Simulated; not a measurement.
Question: Charge is removed step by step from the 5d level of neutral lead, starting from [Hg] 6p2. Code: a radial shooting solver on a logarithmic mesh with Libxc functionals. Model: scalar-relativistic Kohn-Sham, BLYP, spin-unpolarised, spherical densities, finite nucleus; Fermi nuclear charge, rms radius 5.5012 fm. At the starting occupation the eigenvalue is -20.958 eV. Estimate the energy to remove one whole electron from this level, the eigenvalue at the end, and how far E(n) bends from a straight line.

Answer: Delta-SCF 26.939 eV; final eigenvalue -33.269 eV; the deviation from the straight line is -1.541 eV at 0.5 electron removed, the largest on the grid computed. Slater's transition state (half an electron removed) gives 26.865 eV. Integrating minus the eigenvalue over the occupation (Janak's theorem) gives 26.947 eV. In this scalar-relativistic scheme the density is built from large components alone, so the theorem holds only approximately. The mean slope of the eigenvalue, de/dn, is 12.3 eV per electron.

Run times: 5 timed runs behind this took 0.24 to 0.28 s of wall time each (median 0.25 s), on one thread (processor not recorded).
